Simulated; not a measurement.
S3+, configuration [Ne] 3s2 3p1. Calculated with a radial shooting solver on a logarithmic mesh with Libxc functionals: scalar-relativistic Kohn-Sham, TASK exchange with Perdew-Wang LDA correlation, spin-polarised, spherical densities, finite nucleus; open shells are filled with parallel spins first; meta-GGA in the generalised Kohn-Sham scheme; Fermi nuclear charge, rms radius 3.2611 fm.

Local quantities along the radius. ELF = 1/(1 + alpha^2) is the electron localisation function; alpha = (tau - tau_W)/tau_unif compares the Pauli kinetic energy density with that of the uniform gas (summed over spins). tau is taken from the large components.

```
   r/bohr * ELF (the largest magnitude, 1, reaches the edge; | marks zero)
 0.007306 |                                                      *
 0.009362 |                                                      *
   0.0119 |                                                      *
  0.01513 |                                                      *
  0.01939 |                                                      *
  0.02465 |                                                      *
  0.03133 |                                                      *
  0.04015 |                                                      *
  0.05104 |                                                      *
  0.06489 |                                                     *
  0.08315 |                                                 *
   0.1057 |                                    *
   0.1344 |                 *
   0.1722 |           *
   0.2189 |                     *
   0.2783 |                                     *
   0.3566 |                                             *
   0.4533 |                                               *
   0.5809 |                                         *
   0.7385 |                *
   0.9388 |   *
    1.203 |                       *
    1.529 |                                               *
    1.944 |                                                *
    2.491 |                                      *
    3.167 |           *
    4.026 |*
     5.16 *
```

On this mesh the ELF has minima near r = 0.17, 0.94 bohr, which separate the shells, and maxima near 0.40 (0.86), 1.7 (0.90).

Time and hardware: the calculation behind this took 0.59 s (wall time) on one thread of Arm Neoverse V2. The host was shared with other jobs, which can slow a run.
